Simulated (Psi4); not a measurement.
The Psi4 input:
```
memory 2 GB

molecule {
1 2
  B     0.03835502    0.03398175   -0.03634696
  H    -1.14157844   -0.19839382   -0.05654116
  H     0.19951765   -0.63625243    0.94928073
  H     0.75028569    0.66473750   -0.71100478
}

set basis def2-svp
set reference uks
set scf_type pk
set puream true
set d_convergence 1e-8
set dft_radial_points 99
set dft_spherical_points 590

energy('wb97x')
print_variables()
```

Q: What does this run give for the <S^2>, total energy, number of basis functions, nuclear repulsion energy?

A: 
| Property | Value |
|---|---|
| <S^2> | 0.754 |
| total energy | -26.1190 Eh |
| number of basis functions | 29 |
| nuclear repulsion energy | 7.4595 Eh |

These values belong to the state on which the SCF converged, which isn't shown to be the lowest.
